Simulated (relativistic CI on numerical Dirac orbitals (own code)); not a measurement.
## Electric-dipole transitions in Ac3+

Calculated at this level of theory: Dirac-Coulomb-Breit CI, KLI orbitals optimised for each configuration, QED by a radiative potential, valence Slater integrals scaled by 0.85, P86 correlation estimate, and configurations built on the next ion tied to the tabulated ionisation energy (semi-empirical) (own radial code, finite nucleus).

Configuration list (outside the closed core [Xe] 4f14 5d10): 6s2 6p6, 6s2 6p5 6d, 6s2 6p5 7s, 6s2 6p5 7p, 6s2 6p5 7d, 6s2 6p5 8s, 6s2 6p5 6f, 6s2 6p5 7f, 6s2 6p4 6d2, 6s2 6p4 5f2, 6s2 6p5 5f, 6s 6p6 6d, 6s2 6p4 5f 6d, 6s2 6p4 6f2, 6s2 6p5 8p, 6s 6p6 6f, 6s2 6p5 5g, 6s2 6p5 8d, 6s2 6p5 8f, 6p6 5f2, 6p6 6d2, 6s2 6p4 5f 6f, 6s2 6p4 6d 6f, 6s2 6p4 5f 7s. Levels of other configurations are missing.

| λ vac (nm) | Lower | Upper | A (s⁻¹) | E lower (eV) | E upper (eV) |
| --- | --- | --- | --- | --- | --- |
| 31.672 | 6s2 6p6 1S_0 [1] | 6s2 6p5 7d 3D°_1 [146] | 1.39e+10 | 0.0000 | 39.1463 |
| 38.395 | 6s2 6p6 1S_0 [1] | 6s2 6p5 7d 1P°_1 [47] | 2.24e+10 | 0.0000 | 32.2920 |
| 45.142 | 6s2 6p6 1S_0 [1] | 6s2 6p5 7s 3P°_1 [35] | 1.31e+10 | 0.0000 | 27.4653 |
| 45.679 | 6s2 6p6 1S_0 [1] | 6s2 6p5 6d 1P°_1 [32] | 2.63e+10 | 0.0000 | 27.1428 |
| 58.438 | 6s2 6p6 1S_0 [1] | 6s2 6p5 6d 3D°_1 [19] | 2.00e+10 | 0.0000 | 21.2163 |
| 66.473 | 6s2 6p5 6d 3F°_4 [6] | 6s2 6p5 7f 3G_5 [83] | 1.38e+09 | 18.2045 | 36.8563 |
| 74.386 | 6s2 6p5 5f 3G_4 [11] | 6s2 6p5 5g 1H°_5 [67] | 1.30e+09 | 19.2750 | 35.9426 |
| 74.463 | 6s2 6p5 5f 3G_5 [12] | 6s2 6p5 5g 3H°_6 [66] | 1.58e+09 | 19.2909 | 35.9414 |
| 78.669 | 6s2 6p5 5f 3F_4 [17] | 6s2 6p5 5g 3G°_5 [71] | 1.35e+09 | 20.3042 | 36.0644 |
| 83.836 | 6s2 6p5 6d 3P°_1 [3] | 6s2 6p5 6f 3D_2 [46] | 1.37e+09 | 17.4339 | 32.2227 |
| 84.943 | 6s2 6p5 6d 3F°_2 [22] | 6s2 6p5 6f 3G_3 [172] | 2.49e+09 | 25.1426 | 39.7387 |
| 86.183 | 6s2 6p5 6d 3P°_2 [4] | 6s2 6p5 6f 3F_3 [52] | 1.94e+09 | 18.0612 | 32.4474 |
| 87.563 | 6s2 6p5 6d 3F°_3 [5] | 6s2 6p5 6f 3G_4 [48] | 2.41e+09 | 18.1525 | 32.3119 |
| 87.735 | 6s2 6p5 6d 3F°_4 [6] | 6s2 6p5 6f 3G_5 [49] | 3.01e+09 | 18.2045 | 32.3362 |
| 87.880 | 6s2 6p5 6d 3D°_2 [23] | 6s2 6p5 6f 3D_3 [180] | 2.49e+09 | 25.6965 | 39.8048 |
| 88.825 | 6s2 6p5 6d 1D°_2 [8] | 6s2 6p5 6f 1F_3 [54] | 2.39e+09 | 18.5379 | 32.4962 |
| 89.472 | 6s2 6p5 6d 3F°_3 [26] | 6s2 6p5 6f 3G_4 [182] | 2.78e+09 | 25.9687 | 39.8260 |
| 92.455 | 6s2 6p5 6d 3D°_3 [10] | 6s2 6p5 6f 3F_4 [55] | 2.36e+09 | 19.1455 | 32.5556 |
| 165.40 | 6s2 6p5 6d 3F°_4 [6] | 6s2 6p5 7p 3D_3 [24] | 8.62e+08 | 18.2045 | 25.7006 |
| 178.99 | 6s2 6p5 7p 3S_1 [20] | 6s2 6p5 8s 3P°_2 [38] | 6.67e+08 | 24.3167 | 31.2434 |
| 179.36 | 6s2 6p5 7p 3D_2 [21] | 6s2 6p5 7d 3D°_2 [41] | 8.06e+08 | 24.4789 | 31.3915 |
| 181.78 | 6s2 6p5 7p 3S_1 [20] | 6s2 6p5 7d 3P°_1 [37] | 9.94e+08 | 24.3167 | 31.1371 |
| 182.59 | 6s2 6p5 7p 3D_2 [21] | 6s2 6p5 7d 3F°_3 [39] | 1.32e+09 | 24.4789 | 31.2691 |
| 198.20 | 6s2 6p5 6d 3P°_2 [4] | 6s2 6p5 7p 3S_1 [20] | 4.29e+08 | 18.0612 | 24.3167 |
| 204.39 | 6s2 6p5 7s 3P°_2 [15] | 6s2 6p5 7p 3P_2 [27] | 6.14e+08 | 19.9892 | 26.0552 |
| 216.20 | 6s2 6p5 7p 1P_1 [25] | 6s2 6p5 7d 1D°_2 [43] | 6.99e+08 | 25.7888 | 31.5235 |
| 217.08 | 6s2 6p5 7s 3P°_2 [15] | 6s2 6p5 7p 3D_3 [24] | 6.98e+08 | 19.9892 | 25.7006 |
| 218.05 | 6s2 6p5 7p 3D_3 [24] | 6s2 6p5 7d 3F°_4 [40] | 1.19e+09 | 25.7006 | 31.3866 |
| 219.24 | 6s2 6p5 7s 1P°_1 [16] | 6s2 6p5 7p 1P_1 [25] | 8.89e+08 | 20.1335 | 25.7888 |
| 222.07 | 6s2 6p5 7p 3D_2 [59] | 6s2 6p5 7d 3F°_3 [139] | 1.05e+09 | 33.3899 | 38.9729 |
| 223.25 | 6s2 6p5 7p 3P_2 [27] | 6s2 6p5 7d 3D°_3 [44] | 8.97e+08 | 26.0552 | 31.6089 |
| 223.69 | 6s2 6p5 7p 3D_3 [24] | 6s2 6p5 8s 3P°_2 [38] | 6.19e+08 | 25.7006 | 31.2434 |
| 226.67 | 6s2 6p5 7d 3F°_4 [40] | 6s2 6p5 7f 3G_5 [83] | 3.83e+08 | 31.3866 | 36.8563 |
| 335.13 | 6s2 6p5 6f 3D_2 [46] | 6s2 6p5 5g 3F°_3 [65] | 4.65e+08 | 32.2227 | 35.9222 |
| 341.49 | 6s2 6p5 6f 3G_4 [48] | 6s2 6p5 5g 1H°_5 [67] | 6.23e+08 | 32.3119 | 35.9426 |
| 343.91 | 6s2 6p5 6f 3G_5 [49] | 6s2 6p5 5g 3H°_6 [66] | 6.32e+08 | 32.3362 | 35.9414 |
| 346.02 | 6s2 6p5 6f 3F_3 [52] | 6s2 6p5 5g 3F°_4 [69] | 4.95e+08 | 32.4474 | 36.0306 |
| 347.19 | 6s2 6p5 6f 3F_2 [53] | 6s2 6p5 5g 3G°_3 [68] | 4.67e+08 | 32.4576 | 36.0287 |
| 347.87 | 6s2 6p5 6f 1F_3 [54] | 6s2 6p5 5g 1G°_4 [70] | 5.29e+08 | 32.4962 | 36.0603 |
| 353.35 | 6s2 6p5 6f 3F_4 [55] | 6s2 6p5 5g 3G°_5 [71] | 5.61e+08 | 32.5556 | 36.0644 |
| 391.57 | 6s2 6p5 8p 3D_2 [57] | 6s2 6p5 8d 3F°_3 [74] | 3.00e+08 | 33.1588 | 36.3251 |
| 460.75 | 6s2 6p5 8p 3D_3 [60] | 6s2 6p5 8d 3F°_4 [76] | 3.25e+08 | 33.7040 | 36.3949 |
| 469.49 | 6s2 6p5 8p 3P_2 [62] | 6s2 6p5 8d 3D°_3 [78] | 2.30e+08 | 33.8466 | 36.4874 |
| 503.88 | 6s2 6p5 8s 3P°_2 [38] | 6s2 6p5 8p 3D_3 [60] | 1.59e+08 | 31.2434 | 33.7040 |
| 535.01 | 6s2 6p5 7d 3F°_4 [40] | 6s2 6p5 8p 3D_3 [60] | 1.28e+08 | 31.3866 | 33.7040 |

Terms are leading LS components. Brackets give the number of a level in order of energy, since labels repeat. The list gives strong lines, with weight on those to low levels, without configurations that were not tied to measured data, without lines whose two gauges differ by over a factor of 2.5, among the lowest 300 of 1578 levels, so that lines to higher ones, which can be the strongest, are missing, and without lines across small gaps between configurations, and without 15 lines that miss the measured interval by over 3.5 %, start from a term whose rates miss tabulated ones by over 60 %, have gauges far apart or, lacking measured levels, span too small a gap for the errors found; lines with a level outside our table were not tested and can miss by more. Levels whose partners in the same complex of configurations lie outside the list can be far off, and so can their lines. Rates are taken at the computed energies, electric ones in the length gauge.

Configurations that consist of the next ion and one excited electron were tied to the tabulated ionisation energy; Rydberg ones are usually within 1,000 to 3,000 cm⁻¹ and the lowest ones within about 6,000 (9,000 in d shells), while levels on excited terms of the next ion carry the error of that term, and the other configurations can be misplaced by 10,000 cm⁻¹ or more. Rates follow the energies as ν³ (E1, M1) or ν⁵ (E2), so rates, branching and lifetimes can be off by large factors. The fine structure of a lone outer electron comes out too small, for d and f at times inverted, and misplaced configurations move strength between like terms.

LS names give the leading component of a level, which can be under half, so a name can repeat, a term be missing and a line seem to break the LS rules.

The run behind this took 6 s of wall time on one thread (processor not recorded).
